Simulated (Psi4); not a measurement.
C2H6Be, charge -1, doublet, geometry from GFN2-xTB (such geometries of metal compounds can be far from the true shape) (a state made from the parent by changing its charge; the spin is typed, not shown lowest) (a gas-phase anion, which may not be bound at this level). Base run: BLYP/def2-TZVPD (Psi4 1.11).

Psi4 was given this input:
```
memory 2 GB

molecule mol {
-1 2
  Be   -0.493302    0.641188   -0.516111
  C     1.245745    0.062473   -0.900229
  H     1.263635   -1.033426   -1.017434
  H     1.911223    0.269058   -0.045991
  H     1.790759    0.449634   -1.782472
  C    -1.128045   -0.215458    1.023370
  H    -1.111348   -1.308726    0.882850
  H    -2.138828    0.002781    1.418309
  H    -0.448429   -0.026168    1.870332
}

set basis def2-tzvpd
set reference uks

energy('blyp')
print_variables()
```

The base run was repeated with changes; each row names its change, and settings that it needs were set with it.

```tsv
change	ΔE vs base (µEh)	basis functions	orbitals kept	SCF cycles
base	0.0	150	150	9
s_tolerance = 1e-5 (with s_orthogonalization canonical)	0.0	150	150	9
s_tolerance = 1e-4 (with s_orthogonalization canonical)	226	150	147	9
s_tolerance = 1e-2 (with s_orthogonalization canonical)	4347	150	127	9
s_orthogonalization = partialcholesky	0.0	150	150	9
puream = off	-2122	163	163	9
s_tolerance = 1e-6 (with s_orthogonalization canonical)	0.0	150	150	9
s_orthogonalization = symmetric	0.0	150	150	9
s_tolerance = 1e-3 (with s_orthogonalization canonical)	295	150	144	9
```

Open shells are given as the SCF converged; they aren't shown to be the lowest states, and a large step between rows can be another state.

A gas-phase anion may not be bound at this level; its values then depend on the basis.
